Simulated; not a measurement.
The mean radii <r> (bohr) of the occupied orbitals of an atom or ion are listed with their occupations. All-electron calculation, non-relativistic Kohn-Sham, PBE, spin-polarised, spherical densities, point nucleus. Program: a radial shooting solver on a logarithmic mesh with Libxc functionals.

orbital  occ.      <r>
1s down     1  0.01719
1s up       1  0.01719
2s up       1  0.07205
2s down     1  0.07205
2p up       3  0.06079
2p down     3  0.06079
3s up       1   0.1798
3s down     1   0.1798
3p up       3   0.1707
3p down     3   0.1707
3d up       5   0.1482
3d down     5   0.1481
4s up       1   0.3817
4s down     1   0.3818
4p up       3   0.3810
4p down     3   0.3811
4d up       5   0.3766
4d down     5   0.3767
4f up       7   0.3604
4f down     6   0.3606

Name the element and its charge. Open shells, if any, are filled with parallel spins first.

Answer. Z = 88, radium, charge +29: Ra29+ in [Kr] 4d10 4f13. The 1s radius gives Z: for a bare nucleus <r> = 1.5/Z, 0.01705 bohr for Z = 88, and screening makes it slightly larger (0.01719 here). The occupations add up to 59, and the charge is Z minus that.

Cost: the calculation behind this needed 0.16 s (wall time) on one thread (processor not recorded).
